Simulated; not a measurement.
Values are calculated unless marked as measured or tabulated.
K I, configuration [Ar] 5s1 (not the ground configuration). Code: a radial shooting solver on a logarithmic mesh with Libxc functionals. Model: Dirac Kohn-Sham, XLYP, spin-unpolarised, spherical densities, point nucleus.

X-ray form factor f0, the Fourier transform of the density (f0(0) = 19):

sin(theta)/lambda (1/angstrom),f0 (electrons)
0.05,17.645
0.1,16.710
0.15,15.300
0.2,13.756
0.25,12.286
0.3,10.995
0.4,9.081
0.5,7.897
0.6,7.121
0.8,5.949
1,4.850
1.25,3.632
1.5,2.728
2,1.756

Run time: the run behind this needed 0.21 s on one thread (processor not recorded).
